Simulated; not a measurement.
Input (PBE/def2-TZVP):

Input:
```yaml
crystal:
  periodic: [false, false, false]
  atoms:
    - {symbol: Sn, position_ang: [-0.63583677, 0.47277619, -0.54053058]}
    - {symbol: O, position_ang: [-1.68753965, -1.20796526, -0.44194489]}
    - {symbol: Br, position_ang: [1.29406158, -0.39928822, 0.87320252]}
basis:
  gaussian:
    orbitals: def2-TZVP
hamiltonian:
  xc: {name: PBE}
magnetization: {spin_polarized: true, initial_magnetization: 1}
relax: {f_tol: 0.003, max_steps: 100}
```

End of the output:

```
relax step   8: F+E_penalty+E_count = -77913.39401122 eV  Δ(F+E_penalty+E_count) = +4.649e-2 eV  max|allowed force component| = 7.443e-1 eV/Å  Δτ_max = 0.1468 Å  (44 SCF iters, rejected (line search))
these checks for a lower state are left out or cut short: starts, cluster_reference, orbital_swaps, neighbouring_geometries, increment
integrals: 0.05 GiB planned
915 factors; their error is unknown
mean field: 0.44 GiB planned
mean field -77913.44158490 eV, -2863.2661666174 hartree, gradient 2.3e-5 eV, S^2 0.755111; 0 other end points of the search recorded, 0 dependent functions left out
the calculation of the forces begins
reference -77913.44162173 eV, -2863.2661679711 hartree; 33, 32 occupied and 96, 97 virtual orbitals, 915 factors
relax step   9: F+E_penalty+E_count = -77913.44158490 eV  Δ(F+E_penalty+E_count) = -1.085e-3 eV  max|allowed force component| = 4.502e-3 eV/Å  Δτ_max = 0.0141 Å  (39 SCF iters, accepted)
these checks for a lower state are left out or cut short: starts, cluster_reference, orbital_swaps, neighbouring_geometries, increment
integrals: 0.05 GiB planned
915 factors; their error is unknown
mean field: 0.45 GiB planned
mean field -77913.44159107 eV, -2863.2661668443 hartree, gradient 1.0e-5 eV, S^2 0.755103; 0 other end points of the search recorded, 0 dependent functions left out
the calculation of the forces begins
reference -77913.44162791 eV, -2863.2661681983 hartree; 33, 32 occupied and 96, 97 virtual orbitals, 915 factors
relax step  10: F+E_penalty+E_count = -77913.44159107 eV  Δ(F+E_penalty+E_count) = -6.173e-6 eV  max|allowed force component| = 5.205e-4 eV/Å  Δτ_max = 0.0018 Å  (33 SCF iters, accepted)
integrals: 0.05 GiB planned
915 factors; their error is unknown
mean field: 0.45 GiB planned
mean field evaluation 192: about -77913.3211 eV, gradient 5.4e0 eV
mean field evaluation 224: about -77912.3917 eV, gradient 1.4e-5 eV
mean field -77913.44159107 eV, -2863.2661668443 hartree, gradient 1.0e-5 eV, S^2 0.755103; 8 other end points of the search recorded, 0 dependent functions left out
the calculation of the forces begins
reference -77913.44162791 eV, -2863.2661681983 hartree; 33, 32 occupied and 96, 97 virtual orbitals, 915 factors
Total energy: -77913.44162791 eV, -2863.2661681983 hartree
Atom 0 at    -0.612288     0.238423    -0.433109 Å, force     0.000463     0.000521     0.000045 eV/Å
Atom 1 at    -1.909843    -1.126108    -0.597297 Å, force    -0.000459    -0.000507    -0.000048 eV/Å
Atom 2 at     1.492816    -0.246792     0.921132 Å, force    -0.000005    -0.000014     0.000003 eV/Å
Dipole moment:     0.181797     0.533454    -0.114955 e Å
```

It need not be the lowest isomer of its formula.
